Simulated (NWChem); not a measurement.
System: CH2ClNO2Si; SMILES O[Si@@]1(Cl)N=CO1

```xyz
8

O      1.8837     0.2932     0.0738
Si     0.2868    -0.0295    -0.0382
Cl    -0.6682     1.7668    -0.0545
N     -0.3056    -1.3091    -1.1163
C     -0.6772    -1.8556    -0.0125
O     -0.3694    -1.1333     1.1327
H      2.4899    -0.4589    -0.0079
H     -1.1973    -2.8027     0.1376
```
Atoms are numbered in this order, from 1.

Level: B3LYP/6-31G* (spherical d) (NWChem), optimised geometry, unscaled harmonic frequencies. B3LYP is NWChem's, with the RPA form of VWN correlation.

Q: List the harmonic frequencies with IR intensities, and the thermochemistry.

A: 
```
frequency (cm⁻¹)  IR intensity (km/mol)
----------------  ---------------------
142                                27.3
175                                 3.8
246                                15.2
260                                16.1
321                                78.7
441                                10.7
514                                74.8
593                                31.1
696                               173.0
864                               312.8
936                                69.1
985                                21.2
994                               157.6
1094                              153.8
1296                                4.3
1592                              143.9
3187                               16.7
3785                              113.2
```

```
Quantity                                                                            Value
-----------------------------------------------------------------------  ----------------
zero-point energy                                                           25.9 kcal/mol
thermal correction to the enthalpy at 298.15 K (with zero-point energy)     30.5 kcal/mol
heat capacity Cv                                                         21.6 cal/(mol K)
entropy at 298.15 K and 1 atm (symmetry number 1)                        80.5 cal/(mol K)
dipole moment                                                                      2.32 D
```

Rigid rotor and harmonic oscillator.
